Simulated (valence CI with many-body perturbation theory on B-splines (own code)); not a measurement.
E1 transitions of No21+

Method: valence CI with perturbative core correlation (CI+MBPT): three valence electrons over a frozen Dirac-Fock core [Xe] 4f14 5d10, radial functions for each j: 8 s, 8 p, 9 d, 9 f, 6 g, 3 h, 2 i, with the one-electron correlation potential Σ1, the two-electron term Σ2, the three-electron term Σ3, Breit, model QED; selected CI, second order for the rest, scaled by the run's own slope (own B-spline code, finite nucleus).

No measured levels were compared; by estimate terms of the open shell hold to a few per cent of their energy, and close levels can change places; configurations with another count of f electrons can be misplaced by thousands of cm⁻¹. Core correlation moves these levels by up to 12000 cm⁻¹, and in measured spectra 5 to 20 % of such shifts remained as error; rates that hang on mixing are uncertain with them.

Lines 51 to 100 of 221 in falling wavelength, among levels below 42.282 eV, chosen from the strongest by gf and those to the six lowest levels. Wavelengths and rates use the calculated energies, so an error of 3000 cm⁻¹ moves a line at 81.30 nm by 2.4 % and its rate by three times that or more. Electric multipoles are in the length gauge, E1 and E2 with the static RPA response of the core. Weak lines are less certain than strong ones. Lines between different terms over intervals too small for the method are left out, as are lines whose strength nearly cancels. The highest levels of a list are the least certain.

Levels are named by their leading jj configuration (3d3/2^4 stands for four electrons in 3d with j = 3/2), which in mixed levels can hold well under half, so a name can repeat and another be missing. Letters in brackets count levels of one name in rising energy.

```tsv
λ vac (nm)	Upper	Lower	A (s⁻¹)	log gf	Branch %
81.30	(5f5/2 5f7/2 6s) J=7/2 [b]	(5f7/2 6s^2) J=7/2	7.07e+05	-3.25	63.9
81.04	(5f5/2^2 5f7/2) J=9/2 [b]	(5f7/2^2 6s) J=9/2	3.86e+05	-3.42	8.4
80.78	(5f5/2 5f7/2^2) J=5/2 [a]	(5f7/2^2 6s) J=5/2	2.09e+06	-2.91	33.2
80.71	(5f5/2^3) J=9/2	(5f5/2^2 6s) J=9/2	2.72e+05	-3.58	30.1
80.09	(5f5/2 5f7/2^2) J=3/2 [b]	(5f7/2^2 6s) J=3/2	3.13e+05	-3.92	1.6
79.97	(5f5/2^2 5f7/2) J=11/2 [a]	(5f5/2 5f7/2 6s) J=11/2 [a]	1.37e+05	-3.80	30.3
79.95	(5f5/2^2 5f7/2) J=3/2 [b]	(5f5/2 5f7/2 6s) J=3/2 [b]	3.11e+05	-3.92	3.8
79.81	(5f5/2 5f7/2^2) J=11/2 [a]	(5f7/2^2 6s) J=11/2	1.02e+06	-2.93	40.0
79.79	(5f5/2^2 6s) J=5/2	(5f5/2 6s^2) J=5/2	6.71e+05	-3.42	92.3
79.74	(5f5/2^2 5f7/2) J=9/2 [a]	(5f5/2 5f7/2 6s) J=9/2 [b]	8.39e+05	-3.10	32.0
79.58	(5f5/2^2 5f7/2) J=5/2 [b]	(5f5/2 5f7/2 6s) J=3/2 [b]	6.09e+05	-3.46	8.3
78.01	(5f5/2^2 5f7/2) J=5/2 [a]	(5f5/2 5f7/2 6s) J=7/2 [b]	4.58e+05	-3.60	11.4
77.30	(5f5/2^2 5f7/2) J=3/2 [a]	(5f5/2 5f7/2 6s) J=5/2 [a]	7.62e+05	-3.56	13.3
77.10	(5f5/2^2 5f7/2) J=5/2 [a]	(5f5/2 5f7/2 6s) J=5/2 [a]	1.61e+05	-4.07	4.0
76.96	(5f5/2^2 5f7/2) J=7/2 [a]	(5f5/2 5f7/2 6s) J=7/2 [b]	2.67e+05	-3.72	7.8
76.77	(5f5/2 5f7/2^2) J=5/2 [b]	(5f7/2^2 6s) J=3/2	6.87e+05	-3.44	4.9
76.48	(5f5/2^2 5f7/2) J=11/2 [b]	(5f5/2 5f7/2 6s) J=11/2 [b]	3.05e+06	-2.49	27.2
76.27	(5f5/2^3) J=9/2	(5f5/2^2 6s) J=7/2	2.41e+05	-3.68	26.6
76.18	(5f5/2 5f7/2^2) J=11/2 [a]	(5f7/2^2 6s) J=13/2	9.58e+05	-3.00	37.7
76.08	(5f5/2^2 5f7/2) J=7/2 [a]	(5f5/2 5f7/2 6s) J=5/2 [a]	1.62e+06	-2.95	47.0
76.05	(5f5/2 5f7/2^2) J=3/2 [a]	(5f5/2 5f7/2 6s) J=1/2	3.26e+06	-2.95	36.6
75.64	(5f5/2 5f7/2^2) J=9/2 [a]	(5f7/2^2 6s) J=9/2	8.08e+05	-3.16	30.5
75.32	(5f5/2^2 5f7/2) J=9/2 [a]	(5f5/2 5f7/2 6s) J=7/2 [a]	3.09e+05	-3.58	11.8
75.03	(5f5/2^2 5f7/2) J=3/2 [b]	(5f5/2 5f7/2 6s) J=5/2 [b]	9.32e+05	-3.50	11.3
75.02	(5f5/2^2 5f7/2) J=7/2 [a]	(5f5/2 5f7/2 6s) J=9/2 [b]	1.39e+05	-4.03	4.1
75.02	(5f5/2 5f7/2^2) J=5/2 [a]	(5f7/2^2 6s) J=7/2	2.17e+05	-3.96	3.5
75.00	(5f5/2^3) J=3/2	(5f5/2^2 6s) J=5/2	5.72e+06	-2.71	64.4
74.90	(5f5/2^2 5f7/2) J=3/2 [b]	(5f5/2 5f7/2 6s) J=3/2 [a]	1.03e+06	-3.46	12.5
74.77	(5f5/2 5f7/2^2) J=13/2 [a]	(5f5/2 5f7/2 6s) J=11/2 [b]	4.73e+05	-3.26	20.7
74.70	(5f5/2^2 5f7/2) J=5/2 [b]	(5f5/2 5f7/2 6s) J=5/2 [b]	1.54e+06	-3.11	21.1
74.67	(5f5/2^2 5f7/2) J=15/2	(5f5/2 5f7/2 6s) J=13/2	9.38e+04	-3.90	60.9
74.57	(5f5/2^2 5f7/2) J=5/2 [b]	(5f5/2 5f7/2 6s) J=3/2 [a]	1.44e+06	-3.14	19.7
74.10	(5f5/2 5f7/2 6s) J=5/2 [b]	(5f7/2 6s^2) J=7/2	3.13e+05	-3.81	83.3
73.62	(5f5/2 5f7/2^2) J=9/2 [b]	(5f7/2^2 6s) J=11/2	3.13e+05	-3.59	4.5
72.97	(5f5/2 5f7/2^2) J=11/2 [b]	(5f7/2^2 6s) J=11/2	2.18e+05	-3.68	3.6
72.82	(5f5/2^2 5f7/2) J=9/2 [a]	(5f5/2 5f7/2 6s) J=11/2 [a]	1.04e+05	-4.08	4.0
72.05	(5f5/2 5f7/2^2) J=7/2 [b]	(5f7/2^2 6s) J=7/2	1.83e+05	-3.94	4.0
71.99	(5f5/2^2 5f7/2) J=5/2 [a]	(5f5/2 5f7/2 6s) J=7/2 [a]	9.90e+05	-3.34	24.5
71.97	(5f5/2^3) J=3/2	(5f5/2^2 6s) J=3/2	2.04e+06	-3.20	23.0
71.34	(5f5/2 5f7/2^2) J=5/2 [b]	(5f7/2^2 6s) J=5/2	1.33e+06	-3.21	9.6
71.10	(5f5/2^2 5f7/2) J=7/2 [a]	(5f5/2 5f7/2 6s) J=7/2 [a]	8.77e+05	-3.27	25.5
70.98	(5f5/2^2 5f7/2) J=13/2	(5f5/2 5f7/2 6s) J=11/2 [a]	7.85e+04	-4.08	10.9
70.89	(5f5/2 5f7/2^2) J=13/2 [b]	(5f7/2^2 6s) J=11/2	2.85e+06	-2.52	29.7
70.59	(5f5/2 5f7/2^2) J=3/2 [a]	(5f5/2 5f7/2 6s) J=3/2 [b]	1.87e+06	-3.25	21.0
70.29	(5f5/2^2 5f7/2) J=11/2 [b]	(5f5/2 5f7/2 6s) J=13/2	2.99e+06	-2.58	26.7
70.18	(5f5/2 5f7/2^2) J=1/2	(5f5/2 5f7/2 6s) J=1/2	1.32e+06	-3.71	10.2
69.92	(5f5/2 5f7/2^2) J=11/2 [b]	(5f7/2^2 6s) J=13/2	2.65e+05	-3.63	4.4
69.27	(5f5/2 5f7/2 6s) J=7/2 [a]	(5f5/2 6s^2) J=5/2	2.67e+05	-3.81	99.1
68.58	(5f5/2^2 5f7/2) J=5/2 [b]	(5f5/2 5f7/2 6s) J=7/2 [b]	8.91e+05	-3.42	12.2
68.49	(5f5/2^3) J=5/2	(5f5/2^2 6s) J=5/2	2.33e+05	-4.01	10.1
```

Problem. How does gf follow from A for the line at 71.99 nm?

Solution. gf = 1.4992 × (2J+1)_upper × A / σ², with σ = 138909 cm⁻¹ and 2J+1 = 6: gf = 0.000461.

Run time: the calculation behind this took 2.8 min of wall time on one thread of Intel Xeon at 2.3 GHz. The host was shared, so the time is rough.
